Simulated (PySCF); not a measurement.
CH₈FNSi₂, SMILES C(N)[SiH2][SiH2]F. Atoms are numbered in the order given.

```xyz
13

N     -2.7122     1.0578     1.0206
C     -1.5633     0.1758     0.8737
Si    -0.0926     0.9110    -0.0936
Si     1.6873    -0.5960    -0.3396
F      1.0839    -1.9611    -1.0099
H     -2.4487     1.9196     1.4947
H     -3.0747     1.3327     0.1097
H     -1.8785    -0.7569     0.3757
H     -1.2152    -0.1394     1.8724
H      0.4112     2.1352     0.6131
H     -0.5658     1.3428    -1.4490
H      2.2827    -0.9656     0.9806
H      2.7729    -0.0868    -1.2298
```

Geometry optimised at PBE0-D3(BJ)/def2-SVP. The structure was generated by enumeration, and PubChem lists no compound with its InChIKey, so it may never have been made. The values are those of a single conformer.

Level of theory: PySCF with PBE/def2-TZVP.

ESP charges are fitted to the potential on shells at 1.4 to 2.0 van der Waals radii. Atomic charges (e):

| atom | meta-Löwdin | IAO | Mulliken | ESP fit | Löwdin |
|---|---|---|---|---|---|
| N1 | -0.48 | -0.56 | -0.44 | -0.94 | -0.16 |
| C2 | -0.32 | -0.41 | -0.23 | 0.32 | -0.49 |
| Si3 | 0.27 | 0.36 | 0.04 | -0.07 | 0.13 |
| Si4 | 0.65 | 0.76 | 0.35 | 0.35 | 0.07 |
| F5 | -0.49 | -0.53 | -0.30 | -0.24 | -0.02 |
| H6 | 0.22 | 0.25 | 0.22 | 0.36 | 0.15 |
| H7 | 0.22 | 0.25 | 0.22 | 0.36 | 0.15 |
| H8 | 0.13 | 0.16 | 0.14 | 0.03 | 0.14 |
| H9 | 0.13 | 0.16 | 0.13 | 0.03 | 0.14 |
| H10 | -0.07 | -0.10 | -0.02 | -0.04 | -0.02 |
| H11 | -0.07 | -0.10 | -0.02 | -0.03 | -0.02 |
| H12 | -0.09 | -0.12 | -0.04 | -0.07 | -0.04 |
| H13 | -0.09 | -0.12 | -0.03 | -0.05 | -0.04 |

Give the Mayer and Wiberg (Löwdin basis) orders of the bonds. (The exact figures need the calculation; the answer reports its results.)


| bond | Mayer | Wiberg |
|---|---|---|
| N1–C2 | 1.05 | 1.49 |
| C2–Si3 | 1.03 | 1.18 |
| Si3–Si4 | 0.93 | 1.11 |
| Si4–F5 | 1.09 | 1.72 |
| N1–H6 | 0.94 | 0.95 |
| N1–H7 | 0.94 | 0.95 |
| C2–H8 | 0.93 | 0.86 |
| C2–H9 | 0.93 | 0.86 |
| Si3–H10 | 0.92 | 0.91 |
| Si3–H11 | 0.93 | 0.92 |
| Si4–H12 | 0.91 | 0.94 |
| Si4–H13 | 0.91 | 0.94 |
